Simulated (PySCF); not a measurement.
Geometries of 4 isomers of CH10GeOSi2, from PBE0-D3(BJ)/def2-SVP geometry optimisation, gas phase (PySCF). One conformer each, no zero-point energy, no frequencies.

Question: Which is lowest in electronic energy at this level?
A.
```xyz
15
angstrom
Si     2.422   -0.194   -0.382
O      1.390   -0.442    0.882
Si    -0.073   -0.508    1.655
C     -1.295    0.650    0.841
Ge    -1.698    0.226   -1.029
H      3.822   -0.312    0.116
H      2.193   -1.210   -1.453
H      2.221    1.170   -0.958
H      0.146   -0.125    3.082
H     -0.588   -1.910    1.600
H     -0.911    1.682    0.890
H     -2.240    0.628    1.411
H     -2.292   -1.192   -1.126
H     -0.409    0.277   -1.871
H     -2.705    1.239   -1.604
```
B.
```xyz
15
angstrom
Si    -1.940   -0.878    0.036
C     -0.305    0.070    0.230
Si    -0.387    1.897   -0.287
O      0.645   -0.595   -0.606
Ge     2.267   -0.996    0.037
H     -3.001   -0.262    0.894
H     -2.378   -0.834   -1.390
H     -1.736   -2.300    0.447
H     -0.035    0.029    1.307
H     -1.298    2.661    0.622
H      0.984    2.489   -0.218
H     -0.891    2.003   -1.688
H      2.955   -1.764   -1.095
H      3.008    0.310    0.388
H      2.077   -1.854    1.304
```
C.
```xyz
15
angstrom
C      2.430    0.512    0.778
O      2.421    0.323   -0.604
Ge     1.246   -0.807   -1.342
Si    -1.001   -0.038   -1.017
Si    -1.505    0.346    1.243
H      2.542   -0.435    1.343
H      3.283    1.158    1.040
H      1.513    1.014    1.148
H      1.440   -2.197   -0.687
H      1.650   -0.842   -2.824
H     -1.229    1.212   -1.807
H     -1.918   -1.100   -1.544
H     -0.896    1.635    1.694
H     -2.985    0.415    1.447
H     -0.954   -0.764    2.081
```
D.
```xyz
15
angstrom
C     -2.442    0.027    0.069
Si    -0.896    1.081   -0.143
Si     1.013   -0.270   -0.043
O      0.752   -1.274    1.283
Ge     3.026    1.003    0.241
H     -3.349    0.649    0.098
H     -2.539   -0.692   -0.758
H     -2.372   -0.540    1.009
H     -0.899    1.807   -1.454
H     -0.809    2.111    0.942
H      1.159   -1.077   -1.303
H      1.470   -1.870    1.515
H      4.088    0.670   -0.827
H      3.640    0.700    1.625
H      2.752    2.519    0.174
```

Answer: A. That is `[SiH3]O[SiH2][CH2][GeH3]`, 15.8 kcal/mol below the next.

| SMILES | atoms numbered as above | E (Eh) | relative (kcal/mol) | relative (kJ/mol) | dipole (D) |
| --- | --- | --- | --- | --- | --- |
| [SiH3]O[SiH2][CH2][GeH3] | [SiH3:1][O:2][SiH2:3][CH2:4][GeH3:5] | -2774.23744 | 0.0 | 0.0 | 1.02 |
| C[SiH2][Si@H](O)[GeH3] | [CH3:1][SiH2:2][Si@H:3]([OH:4])[GeH3:5] | -2774.21227 | 15.8 | 66.1 | 1.04 |
| C[O][GeH2][SiH2][SiH3] | [CH3:1][O:2][GeH2:3][SiH2:4][SiH3:5] | -2774.16671 | 44.4 | 185.7 | 1.10 |
| [SiH3]C([SiH3])[O][GeH3] | [SiH3:1][CH:2]([SiH3:3])[O:4][GeH3:5] | -2774.14291 | 59.3 | 248.2 | 1.72 |

As drawn, the lowest has an Si–O bond, which the highest lacks.

Timing: 4 timed runs behind this (PBE0-D3(BJ)/def2-SVP geometry optimisation; inputs of 15 atoms) took 56 s to 3.6 min of wall time each, on one thread of various Arm Neoverse processors. The hosts were shared with other jobs, which can slow a run.
